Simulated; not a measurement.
The radon ion Rn2+, configuration [Xe] 4f14 5d9 6s2 6p5 (not the ground configuration).

All-electron calculation, Dirac Kohn-Sham, PBE, spin-unpolarised, spherical densities, point nucleus; open shells fill j = l - 1/2 first. Program: a radial shooting solver on a logarithmic mesh with Libxc functionals.

Energy parts (eV):
| part | energy |
|---|---|
| total | -642697.97 |
| kinetic | 762999.36 |
| electron-nucleus | -1636746.26 |
| Hartree | 242569.78 |
| exchange-correlation | -11520.85 |

Orbitals (lengths in bohr, moments of r in powers of bohr; r(max) is where P^2 peaks):
| orbital | occ. | eigenvalue (eV) | <r> | <1/r> | r(max) |
|---|---|---|---|---|---|
| 1s1/2 | 2 | -98482.43 | 0.01503 | 109.5 | 0.009113 |
| 2s1/2 | 2 | -17937.24 | 0.06249 | 27.30 | 0.05362 |
| 2p1/2 | 2 | -17254.01 | 0.05102 | 27.21 | 0.03889 |
| 2p3/2 | 4 | -14502.31 | 0.06045 | 21.08 | 0.04708 |
| 3s1/2 | 2 | -4418.508 | 0.1625 | 9.983 | 0.1510 |
| 3p1/2 | 2 | -4109.710 | 0.1532 | 9.884 | 0.1403 |
| 3p3/2 | 4 | -3487.281 | 0.1703 | 8.274 | 0.1568 |
| 3d3/2 | 4 | -2988.196 | 0.1475 | 8.175 | 0.1212 |
| 3d5/2 | 6 | -2857.944 | 0.1526 | 7.830 | 0.1257 |
| 4s1/2 | 2 | -1073.530 | 0.3563 | 4.258 | 0.3379 |
| 4p1/2 | 2 | -937.6087 | 0.3563 | 4.145 | 0.3347 |
| 4p3/2 | 4 | -781.1308 | 0.3915 | 3.590 | 0.3674 |
| 4d3/2 | 4 | -561.8137 | 0.3923 | 3.401 | 0.3569 |
| 4d5/2 | 6 | -532.6708 | 0.4033 | 3.280 | 0.3666 |
| 4f5/2 | 6 | -246.3949 | 0.4041 | 2.976 | 0.3186 |
| 4f7/2 | 8 | -239.3473 | 0.4099 | 2.930 | 0.3230 |
| 5s1/2 | 2 | -226.7719 | 0.7674 | 1.828 | 0.7199 |
| 5p1/2 | 2 | -177.4122 | 0.8082 | 1.712 | 0.7480 |
| 5p3/2 | 4 | -144.3441 | 0.8903 | 1.511 | 0.8208 |
| 5d3/2 | 4 | -73.2665 | 1.041 | 1.268 | 0.9147 |
| 5d5/2 | 5 | -68.6774 | 1.073 | 1.225 | 0.9406 |
| 6s1/2 | 2 | -42.5010 | 1.773 | 0.7388 | 1.608 |
| 6p1/2 | 2 | -29.7781 | 2.022 | 0.6404 | 1.795 |
| 6p3/2 | 3 | -25.0258 | 2.254 | 0.5658 | 1.998 |
| 7s1/2 | 0 | -11.9382 | 4.115 | 0.3082 | 3.819 |
| 5f5/2 | 0 | -7.1305 | 2.835 | 0.4914 | 1.782 |
| 5f7/2 | 0 | -6.9760 | 2.921 | 0.4756 | 1.854 |

The highest occupied level is 6p3/2 at -25.026 eV. Summed over all electrons, <r^2> = 57.60 bohr^2, which gives a Langevin (diamagnetic) susceptibility term of -45.6 x 10^-6 cm^3/mol. The density falls to 0.001 e/bohr^3 at r = 4.00 bohr.

Run time: the run behind this needed 0.16 s (wall time) on one thread (processor not recorded).
